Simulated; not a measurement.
Program: an electronic-structure code.

input.yaml

```yaml
crystal:
  lattice:
    - [7.398, 0.0, 0.0]
    - [-3.699, 6.406856, 0.0]
    - [0.0, 0.0, 13.0]
  atoms:
    - { symbol: C, position: [0.00251041, -0.01184009, 0.06804909] }
    - { symbol: C, position: [0.22671597, 0.10005694, 0.06778028] }
    - { symbol: C, position: [0.00249934, 0.32149645, 0.06812141] }
    - { symbol: C, position: [0.22670482, 0.43338515, 0.06806466] }
    - { symbol: C, position: [0.00249892, 0.6548129, 0.06812316] }
    - { symbol: C, position: [0.22670329, 0.76671367, 0.06806781] }
    - { symbol: C, position: [0.33586075, -0.01183687, 0.0677523] }
    - { symbol: C, position: [0.56003435, 0.10004196, 0.06777383] }
    - { symbol: C, position: [0.33585865, 0.32150625, 0.06774634] }
    - { symbol: C, position: [0.56003365, 0.43338695, 0.06776633] }
    - { symbol: C, position: [0.33584016, 0.65482392, 0.06812488] }
    - { symbol: C, position: [0.56005467, 0.76672264, 0.06812783] }
    - { symbol: C, position: [0.66919126, -0.01183793, 0.06808229] }
    - { symbol: C, position: [0.89339579, 0.1000527, 0.06812173] }
    - { symbol: C, position: [0.66917799, 0.32149403, 0.06782358] }
    - { symbol: C, position: [0.89338527, 0.43339112, 0.06807503] }
    - { symbol: C, position: [0.66918943, 0.65483387, 0.06807269] }
    - { symbol: C, position: [0.89339274, 0.76673512, 0.06811867] }
    - { symbol: "N", position: [0.35945598, 0.16393305, 0.31946545] }
    - { symbol: "N", position: [0.53154336, 0.25306457, 0.31981994] }
basis:
  ecutwfc: 420.0
kpoints:
  mp_grid: { grid: [2, 2, 1] }
hamiltonian:
  xc: pbe
  dispersion: d3bj
scf:
  occupations: { method: gaussian, width: 0.05 }
  lower_state_search: "off"
  max_iter: 78
neb:
  images: 3
  f_tol: 0.05
  max_iterations: 8
  order_check: false
  final_atoms:
    - { symbol: C, position: [0.00251041, -0.01184009, 0.06804909] }
    - { symbol: C, position: [0.22671597, 0.10005694, 0.06778028] }
    - { symbol: C, position: [0.00249934, 0.32149645, 0.06812141] }
    - { symbol: C, position: [0.22670482, 0.43338515, 0.06806466] }
    - { symbol: C, position: [0.00249892, 0.6548129, 0.06812316] }
    - { symbol: C, position: [0.22670329, 0.76671367, 0.06806781] }
    - { symbol: C, position: [0.33586075, -0.01183687, 0.0677523] }
    - { symbol: C, position: [0.56003435, 0.10004196, 0.06777383] }
    - { symbol: C, position: [0.33585865, 0.32150625, 0.06774634] }
    - { symbol: C, position: [0.56003365, 0.43338695, 0.06776633] }
    - { symbol: C, position: [0.33584016, 0.65482392, 0.06812488] }
    - { symbol: C, position: [0.56005467, 0.76672264, 0.06812783] }
    - { symbol: C, position: [0.66919126, -0.01183793, 0.06808229] }
    - { symbol: C, position: [0.89339579, 0.1000527, 0.06812173] }
    - { symbol: C, position: [0.66917799, 0.32149403, 0.06782358] }
    - { symbol: C, position: [0.89338527, 0.43339112, 0.06807503] }
    - { symbol: C, position: [0.66918943, 0.65483387, 0.06807269] }
    - { symbol: C, position: [0.89339274, 0.76673512, 0.06811867] }
    - { symbol: "N", position: [0.35945598, 0.16393305, 0.31946545] }
    - { symbol: "N", position: [0.53154336, 0.25306457, 0.31981994] }
```

Run as:

```bash
$ dft run input.yaml --threads 1 --pin off --max-ram 3072MiB --backend cpu --events-out ev --progress --plain --runs-dir out
```

Q: Does this input run?

A: The input was rejected before any iteration.

```
Error: invalid value for `neb.final_atoms`: is identical to crystal.atoms — the two endpoints must differ for a path to exist
```

Run time: the PBE-D3(BJ) path search behind this (20 atoms in its input) lasted 0.02 s of wall time on one thread of Intel Xeon Platinum 8488C (Sapphire Rapids). The host was shared, so the time is rough. The program was a development build.
